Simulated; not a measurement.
cis-PdBr2(CNMe)2 (C₄H₆Br₂N₂Pd). Total charge 0; singlet. Geometry PBE0-D4/def2-SVP, basis def2-TZVP.

```tsv
run	HOMO (eV)	LUMO (eV)
A	-6.06	-2.18
B	-5.64	-2.56
C	-6.45	-1.81
D	-5.31	-2.69
E	-5.59	-2.71
F	-7.68	-0.73
```

In the def2 sets Pd takes a core potential; there is no spin–orbit coupling. HSE06 is defined as in plane-wave codes, on full-range PBE exchange.

Question: The runs used B97M-V, CAM-B3LYP, HSE06, PBE, PBE0, r2SCAN. Estimate which is which.

Answer: A HSE06 (range-separated); B B97M-V (0 % exact exchange); C PBE0 (25 % exact exchange); D PBE (0 % exact exchange); E r2SCAN (0 % exact exchange); F CAM-B3LYP (range-separated). Exact exchange lowers occupied and raises empty levels; among semilocal functionals meta-GGAs tend to open the gap a little, and such runs are hard to tell apart. The gap grows from 2.63 eV (PBE) to 6.95 eV (CAM-B3LYP).

Cost: 6 timed runs behind this (inputs of 15 atoms) took 3.5 to 14 s of wall time each (median 8.8 s), on 4 threads of AMD EPYC 9R45. The hosts were shared with other jobs. The program was a development build.
